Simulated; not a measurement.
Reactions of `C=C[N]([GeH3])[SiH2]Cl`.

Calculated with an electronic-structure code (gas phase, PBE0-D4/def2-TZVP geometries, no zero-point term in ΔE). CCSD(T)/CBS is the MP2 limit (def2-TZVPP, def2-QZVPP) plus CCSD(T) − MP2 in def2-TZVPP, frozen cores. This one scheme is used for every species. Double bonds are as drawn, so ΔE can hold a change between cis and trans. For Ge outer-core shells are correlated without core-valence functions, which leaves a few kJ/mol of doubt a bond. Scalar relativity is left out up to krypton. Each species was taken in one conformer, which may not be the lowest.

```json
{"reaction": "`C=C[N]([GeH3])[SiH2]Cl` + H₂O → `[OH][GeH3]` + `C=CN[SiH2]Cl`", "CCSD(T)/CBS(def2) (kJ/mol)": "-2"}
{"reaction": "`C=C[N]([GeH3])[SiH2]Cl` + `B/C=C/[SiH3]` → `[SiH3]/C=C/[SiH2]Cl` + `B[N]([GeH3])C=C`", "CCSD(T)/CBS(def2) (kJ/mol)": "-59"}
{"reaction": "`C=C[N]([GeH3])[SiH2]Cl` + `NC[SiH3]` → `[SiH3]CN[SiH2]Cl` + `C=C[NH][GeH3]`", "CCSD(T)/CBS(def2) (kJ/mol)": "8"}
{"reaction": "`C=C[N]([GeH3])[SiH2]Cl` + `BN([SiH3])CC` → `B[N]([GeH3])CC` + `C=CN([SiH3])[SiH2]Cl`", "CCSD(T)/CBS(def2) (kJ/mol)": "?"}
{"reaction": "`C=C[N]([GeH3])[SiH2]Cl` + `OCF` → `FCO[SiH2]Cl` + `C=C[NH][GeH3]`", "CCSD(T)/CBS(def2) (kJ/mol)": "-21"}
```

**Question.** Fill in the missing values. (Best estimate.)

**Answer.** The calculation gave: `C=C[N]([GeH3])[SiH2]Cl` + `BN([SiH3])CC` → `B[N]([GeH3])CC` + `C=CN([SiH3])[SiH2]Cl`: +10.0 kJ/mol.

Largest T1 diagnostic: 0.013, for `B[N]([GeH3])C=C`.

Wall-clock times of runs on species here (3 to 15 atoms): PBE0-D4/def2-TZVPP single point (15 runs), 0.2 to 9 s each on 2 to 4 threads, plus one NVIDIA H100 GPU for 4 of the runs; PBE0-D4/def2-TZVP vibrational analysis (11 runs), 0.8 s to 7.2 min each on 2 to 4 threads, plus one NVIDIA H100 GPU for one of the runs. They ran on various AMD EPYC, Arm Neoverse and Intel Xeon processors (where recorded). Some hosts and some GPUs were shared, and the program was a development build.
